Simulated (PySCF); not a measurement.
## Electron correlation in At⁻ (astatine, charge -1)

Starting occupation: [Rn]. All numbers are calculated (PySCF 2.14, X2C-1e with screened-nucleus spin-orbit coupling, Gaussian nucleus, in x2c-TZVPPall-2c with one added diffuse shell each of s, p, d, f type (12s12p10d4f, 126 functions)). Frozen: [Kr] 4d10 4f14; 26 electrons correlated; the 32 highest virtual spinors left out.

MP2 pair energies summed by pair of shells (mhartree):

```
       pair   energy  share (%)
5d3/2-5d5/2  -120.28       17.9
5d5/2-5d5/2   -88.10       13.1
6p3/2-6p3/2   -43.27        6.4
5d5/2-6p3/2   -40.18        6.0
6p1/2-6p3/2   -38.95        5.8
5d3/2-5d3/2   -38.07        5.7
5d5/2-5p3/2   -28.29        4.2
5d5/2-6s1/2   -28.13        4.2
5d5/2-6p1/2   -25.01        3.7
5d3/2-6p3/2   -23.92        3.6
6p3/2-6s1/2   -21.20        3.2
5d3/2-5p3/2   -20.11        3.0
5d3/2-6s1/2   -18.06        2.7
5d3/2-6p1/2   -16.88        2.5
5d5/2-5p1/2   -13.88        2.1
5p3/2-5p3/2   -11.64        1.7
6p1/2-6s1/2   -10.96        1.6
5p1/2-5p3/2   -10.04        1.5
6p1/2-6p1/2    -9.83        1.5
5d5/2-5s1/2    -9.64        1.4
5d3/2-5p1/2    -9.10        1.4
5p3/2-5s1/2    -6.78        1.0
5d3/2-5s1/2    -6.51        1.0
5p3/2-6s1/2    -6.17        0.9
6s1/2-6s1/2    -5.52        0.8
5p3/2-6p3/2    -3.88        0.6
5p3/2-6p1/2    -3.48        0.5
5p1/2-5s1/2    -3.33        0.5
5p1/2-5p1/2    -2.88        0.4
5p1/2-6s1/2    -2.26        0.3
```

Total MP2 correlation energy: -673.02 mhartree.

The virtual space was cut to 110 spinors, which keep -667.49 of the -673.02 mhartree of MP2 correlation.

| level | correlation energy (mhartree) |
| --- | --- |
| CCSD | -616.40 |

Diagnostics: T1 = 0.0045, largest double amplitude 0.038.

**Question.** Is a single reference adequate?

**Answer.** Yes: T1 lies below 0.03 and no double amplitude reaches 0.07.

This basis was not built for core-valence correlation, so the inner-shell part is incomplete.

Of two timed runs behind this, the shorter needed 2.1 s of wall time and the longer 7.5 min, on 4 threads of Arm Neoverse V2. The hosts were shared with other jobs. Work shared with other runs, such as the integrals, isn't counted.
